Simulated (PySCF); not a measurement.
Positional isomers: silole methyl+methyl+methyl+methyl. All species are isolated molecules in the gas phase. Strings in code marks are SMILES. All members: neutral, multiplicity 1. Level: ωB97X-D3(BJ)/def2-TZVP // B3LYP-D3(BJ)/def2-SVP (PySCF). Delta-SCF ions had no search for a lower state.  The removal energy is E(N − 1 electrons) − E(N electrons) at the parent's geometry; ε(HOMO) is measured against the vacuum level.

```
species                     −ε(HOMO) (eV)  vertical ionisation energy (Delta-SCF) (eV)
--------------------------  -------------  -------------------------------------------
`CC1=C(C)C(C)=C(C)[SiH2]1`           8.14                                         7.70
`CC1=CC(C)=C(C)[Si@@H]1C`            8.18                                         7.74
`CC1=CC=C(C)[Si]1(C)C`               8.20                                         7.78
`CC1=C[Si@@H](C)C(C)=C1C`            8.29                                         7.85
`CC1=C(C)[Si](C)(C)C=C1`             8.32                                         7.89
`CC1=C[Si](C)(C)C(C)=C1`             8.37                                         7.93
`CC1=C[Si](C)(C)C=C1C`               8.47                                     withheld
```

Problem. Fit vertical ionisation energy (Delta-SCF) = a + b·x to the 6 complete rows by least squares, with x = −ε(HOMO) in eV. Give a, b and the rms residual, and predict the withheld value.

Solution. Means of the 6 rows: x̄ = 8.25, ȳ = 7.815 eV. Σ(x − x̄)² = 0.0404 and Σ(x − x̄)(y − ȳ) = 0.0401, so b = 0.993 and a = ȳ − b·x̄ = -0.377 eV. The rms residual is 0.008 eV. At x = 8.47 the line gives 8.03 eV, outside the range of the fitted rows. The run for `CC1=C[Si](C)(C)C=C1C` gave 8.04 eV, so the line is off by 0.01 eV, within twice the rms residual.

Codes: PySCF.
